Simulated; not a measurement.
Reactions of `CBCOC`.

Program: an electronic-structure code. Geometries: PBE0-D4/def2-TZVP. ΔE: electronic, gas phase. CBS: MP2 limit from def2 TZ/QZ plus the TZ coupled-cluster correction, frozen cores. This one scheme is used for every species, atoms too. DFT in def2-TZVPP. Open shells (•) are unrestricted, without spin–orbit coupling. Spin–orbit coupling would lower the free atoms: a little for B, C, O. def2 core potentials past Kr. Bonds to Sn are less sure, by a few kJ/mol each and by 10 to 20 or more in all where they break to atoms, as the def2 sets lack core-valence functions. One conformer a species, not always the lowest. Close contacts that the SMILES don't draw, and that count in the energies: Cl···B 2.39 Å in `CBC(F)Cl`; O···B 1.66 Å in `BC(C)(C)O`.

```csv
reaction,HF/CBS(def2) (kJ/mol),B2PLYP (kJ/mol)
`CBCOC` + `BN[SiH3]` → `BN(C)[SiH3]` + `BCOC`,87,89
`CBCOC` + H₂S → `COCS` + `BC`,47,47
`CBCOC` + `[OH][Sn]([OH])([Cl])[Cl]` → `C[O][Sn]([OH])([Cl])[Cl]` + `CBCO`,23,23
`CBCOC` → B• + 3 C• + 9 H• + O•,4022,5299
`CBCOC` → `[CH2]` (triplet) + `CBCO`,264,396
`CBCOC` + CH₄ → `CBCC` + CH₃OH,-18,-17
`CBCOC` + `FCCl` → `CBC(F)Cl` + dimethyl ether,7,-5
`CBCOC` → `BOC(C)C`,-159,-160
`CBCOC` → `BC(C)(C)O`,23,-11
`CBCOC` → `[BH3-][O+]=C(C)C`,-1,-22
```

(1) Give the CCSD(T)/CBS values in the same order. (Best estimate.)

Largest T1 diagnostic: 0.015, for `[BH3-][O+]=C(C)C`.

Results:

(1) Computed: 88, 47, 21, 5330, 400, -23, -5, -164, -22, -19 kJ/mol.

Wall-clock times of runs on species here (3 to 14 atoms): PBE0-D4/def2-TZVPP single point (20 runs), 0.25 to 12 s each on 2 to 4 threads, plus one NVIDIA H100 GPU for one of the runs; PBE0-D4/def2-TZVP vibrational analysis (16 runs), 1.7 s to 8.9 min each on 2 to 4 threads. They ran on various AMD EPYC, Arm Neoverse and Intel Xeon processors (where recorded). Some hosts and some GPUs were shared, and the program was a development build.
